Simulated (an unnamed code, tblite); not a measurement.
Forces on Hf(C5H4NMe2)Cl3 (C7H10Cl3HfN) at its PBE-D4/def2-SVP geometry. Total charge 0; singlet.

In the def2 sets Hf takes a core potential; there is no spin–orbit coupling. The xTB rows come from tblite. Single mean-field runs in def2-TZVP are fitted with def2-universal-jkfit.

GFN2-xTB (tblite), largest force 0.88 eV/Å:

```xyz
22
positions Å, forces eV/Å
Hf    0.951    1.393   -1.209   -0.164   -0.235    0.324
C    -0.081   -0.100    0.612    0.378    0.557   -0.572
N    -0.807   -1.215    0.276   -0.163   -0.222    0.288
C    -2.200   -1.062   -0.106   -0.228   -0.062   -0.050
C    -0.105   -2.445   -0.049    0.045   -0.246   -0.041
C    -0.585    1.244    0.743    0.123   -0.080   -0.179
C     0.502    2.099    1.123   -0.024    0.102   -0.479
C     1.686    1.320    1.157    0.125    0.011   -0.480
C     1.346   -0.026    0.796   -0.113    0.077   -0.193
H    -2.670   -2.062   -0.175    0.272    0.521    0.010
H    -2.326   -0.541   -1.084    0.171   -0.250    0.434
H    -2.753   -0.484    0.664    0.379   -0.324   -0.372
H    -0.834   -3.275   -0.107    0.370    0.462    0.001
H     0.446   -2.386   -1.017   -0.307    0.077    0.424
H     0.626   -2.696    0.747   -0.439    0.204   -0.388
H    -1.627    1.556    0.623    0.416   -0.154    0.318
H     0.429    3.176    1.317   -0.013   -0.512    0.148
H     2.696    1.686    1.380   -0.471   -0.212    0.136
H     2.050   -0.861    0.725   -0.318    0.325    0.296
Cl   -1.061    1.686   -2.456    0.629   -0.090    0.200
Cl    2.074   -0.359   -2.375   -0.346    0.541    0.184
Cl    2.243    3.351   -1.584   -0.322   -0.491   -0.009
```

r2SCAN-D4/def2-TZVP (unnamed code), largest force 0.58 eV/Å:

```
Hf 0.025 0.037 -0.055
C 0.133 0.205 -0.096
N 0.073 0.131 0.143
C -0.444 0.040 -0.128
C 0.225 -0.408 -0.112
C -0.055 -0.053 0.092
C 0.065 -0.020 -0.015
C -0.039 0.057 -0.027
C -0.027 -0.070 0.085
H 0.274 0.485 0.040
H 0.083 -0.270 0.463
H 0.306 -0.277 -0.348
H 0.336 0.451 0.032
H -0.290 -0.012 0.455
H -0.368 0.159 -0.361
H 0.549 -0.159 0.028
H 0.045 -0.564 -0.128
H -0.531 -0.186 -0.142
H -0.365 0.438 0.002
Cl 0.178 0.003 0.037
Cl -0.075 0.158 0.043
Cl -0.097 -0.146 -0.007
```

PBE0-D4/def2-TZVP (unnamed code), largest force 0.60 eV/Å:

```
Hf 0.015 0.025 -0.005
C 0.155 0.236 -0.144
N 0.080 0.141 0.084
C -0.206 0.046 -0.077
C 0.135 -0.186 -0.071
C 0.180 -0.152 0.070
C 0.106 -0.216 -0.107
C -0.231 0.014 -0.126
C -0.210 0.106 0.052
H 0.273 0.494 0.041
H 0.085 -0.288 0.488
H 0.306 -0.292 -0.362
H 0.345 0.453 0.033
H -0.308 -0.016 0.481
H -0.381 0.153 -0.374
H 0.569 -0.170 0.031
H 0.049 -0.587 -0.128
H -0.553 -0.192 -0.143
H -0.383 0.453 0.004
Cl 0.257 -0.017 0.111
Cl -0.127 0.224 0.114
Cl -0.153 -0.230 0.029
```

Wall times with 22 atoms in the input: PBE0-D4/def2-TZVP single point in the unnamed code, 10 s on one NVIDIA H100 GPU, with 2 threads; r2SCAN-D4/def2-TZVP single point in the unnamed code, 11 s on one NVIDIA H100 GPU, with 2 threads. They ran on 2 threads of AMD EPYC 7R13, plus one NVIDIA H100 GPU. The times give a sense of scale, and aren't a controlled comparison. The hosts and some GPUs were shared, and the unnamed code was a development build.
